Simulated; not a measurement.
Problem. Excited configurations of Np70+: one electron is placed in a higher orbital outside [Ar] 3d4. The ground configuration is [Ar] 3d5. Method: non-relativistic Kohn-Sham, TPSS, spin-polarised, spherical densities, point nucleus; open shells are filled with parallel spins first (spin-orbit coupling, left out, can overturn this in heavy ions); meta-GGA in the generalised Kohn-Sham scheme; relativity is left out, which matters for an element this heavy; computed with a radial shooting solver on a logarithmic mesh with Libxc functionals. Excitation = E - E(ground); binding = E(ion) - E, where the ion is the core of charge +71; n* = 71/sqrt(2 binding) in atomic units, and the quantum defect is n - n*.

outer orbital  excitation (eV)  binding (eV)     n*  quantum defect  eigenvalue (eV)  <r> (bohr)
4s                      3658.6        4869.2  3.753           0.247          -4835.1      0.2992
4d                      3928.6        4599.3  3.862           0.138          -4559.8      0.2742
5f                      5709.1        2818.7  4.933           0.067          -2796.7      0.4297
6d                      6532.9        1995.0  5.863           0.137          -1981.9      0.6859
6f                      6576.3        1951.5  5.928           0.072          -1936.9      0.6587

Estimate the row for 7d.

Solution. excitation (eV) 7070.8; binding (eV) 1457.0; n* 6.861; quantum defect 0.139; eigenvalue (eV) -1447.7; <r> (bohr) 0.9544. The Delta-SCF ionisation energy is 8527.8 eV (NIST Atomic Spectra Database: 8480 eV, theoretical). Self-interaction in the functional shifts the binding energies and quantum defects, so they are the method's values and not measured ones. Relativity is left out here, which matters for elements this heavy. Open shells are spherical and high-spin; term and fine-structure splittings are not resolved.

Cost: 8 timed runs behind this took 0.13 to 0.16 s of wall time each (median 0.14 s), on one thread (processor not recorded).
